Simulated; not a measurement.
All-electron atom: Bk4+ in [Hg] 5f7 6p5.75 7p0.25 (fractional occupations, a model configuration). All-electron calculation, Dirac Kohn-Sham, revPBE, spin-unpolarised, spherical densities, point nucleus; open shells fill j = l - 1/2 first. Program: a radial shooting solver on a logarithmic mesh with Libxc functionals.

Unscreened Slater integrals over Kohn-Sham orbitals (hartree). Large and small components are both included. Empty in this configuration: 6d3/2.

\begin{tabular}{lr}
integral & value \\ \hline
F0(7p1/2,7p1/2) & 0.27969 \\
F0(7p1/2,5f7/2) & 0.35379 \\
G4(7p1/2,5f7/2) & 0.020449 \\
F0(7p1/2,5f5/2) & 0.35459 \\
G2(7p1/2,5f5/2) & 0.021619 \\
F0(7p1/2,6p3/2) & 0.33776 \\
G2(7p1/2,6p3/2) & 0.030393 \\
F0(7p1/2,6d3/2) & 0.32165 \\
G1(7p1/2,6d3/2) & 0.086344 \\
F0(5f7/2,5f7/2) & 0.80544 \\
F2(5f7/2,5f7/2) & 0.40335 \\
F4(5f7/2,5f7/2) & 0.26415 \\
F6(5f7/2,5f7/2) & 0.19418 \\
F0(5f7/2,5f5/2) & 0.81445 \\
F2(5f7/2,5f5/2) & 0.40787 \\
F4(5f7/2,5f5/2) & 0.26720 \\
G2(5f7/2,5f5/2) & 0.40728 \\
G4(5f7/2,5f5/2) & 0.26688 \\
G6(5f7/2,5f5/2) & 0.19624 \\
F0(5f7/2,6p3/2) & 0.62709 \\
F2(5f7/2,6p3/2) & 0.27411 \\
G2(5f7/2,6p3/2) & 0.16908 \\
G4(5f7/2,6p3/2) & 0.12747 \\
F0(5f7/2,6d3/2) & 0.51102 \\
F2(5f7/2,6d3/2) & 0.18262 \\
G3(5f7/2,6d3/2) & 0.078984 \\
G5(5f7/2,6d3/2) & 0.060631 \\
F0(5f5/2,5f5/2) & 0.82379 \\
F2(5f5/2,5f5/2) & 0.41283 \\
F4(5f5/2,5f5/2) & 0.27060 \\
F0(5f5/2,6p3/2) & 0.63071 \\
F2(5f5/2,6p3/2) & 0.27151 \\
G2(5f5/2,6p3/2) & 0.16226 \\
G4(5f5/2,6p3/2) & 0.12312 \\
F0(5f5/2,6d3/2) & 0.51292 \\
F2(5f5/2,6d3/2) & 0.17942 \\
G1(5f5/2,6d3/2) & 0.094345 \\
G3(5f5/2,6d3/2) & 0.075001 \\
F0(6p3/2,6p3/2) & 0.55120 \\
F2(6p3/2,6p3/2) & 0.30381 \\
F0(6p3/2,6d3/2) & 0.47240 \\
F2(6p3/2,6d3/2) & 0.24291 \\
G1(6p3/2,6d3/2) & 0.28620 \\
G3(6p3/2,6d3/2) & 0.18078 \\
F0(6d3/2,6d3/2) & 0.42381 \\
F2(6d3/2,6d3/2) & 0.23043 \\
\end{tabular}

Timing: the run behind this took 0.23 s (wall time) on one thread (processor not recorded).
